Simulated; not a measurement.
Task: Coherent X-ray form factor from a spherical all-electron density. Calculated with a radial shooting solver on a logarithmic mesh with Libxc functionals: scalar-relativistic Kohn-Sham, PBE, spin-polarised, spherical densities, finite nucleus; Fermi nuclear charge, rms radius of each element as measured or else 0.836 A^(1/3) + 0.57 fm.

| sin(theta)/lambda (1/angstrom) | f0 (electrons) |
|---|---|
| 0.05 | 83.179 |
| 0.1 | 80.885 |
| 0.15 | 77.545 |
| 0.2 | 73.668 |
| 0.25 | 69.677 |
| 0.3 | 65.832 |
| 0.4 | 58.930 |
| 0.5 | 53.011 |
| 0.6 | 47.878 |
| 0.8 | 39.598 |
| 1 | 33.354 |
| 1.25 | 27.260 |
| 1.5 | 22.497 |
| 2 | 16.528 |

The species is in the configuration that NIST lists as its ground one. Which atom or ion scatters so?

Result: The radium ion Ra4+, [Hg] 6p4. Extrapolating in s^2 from the first two rows gives f0(0) = 83.9, near the electron count 84; among species with that count, the fall with angle is slower the higher Z, and the table is that of Z = 88; from so few rows the species is fixed only to a neighbour or two.

The run behind this needed 0.31 s on one thread (processor not recorded).
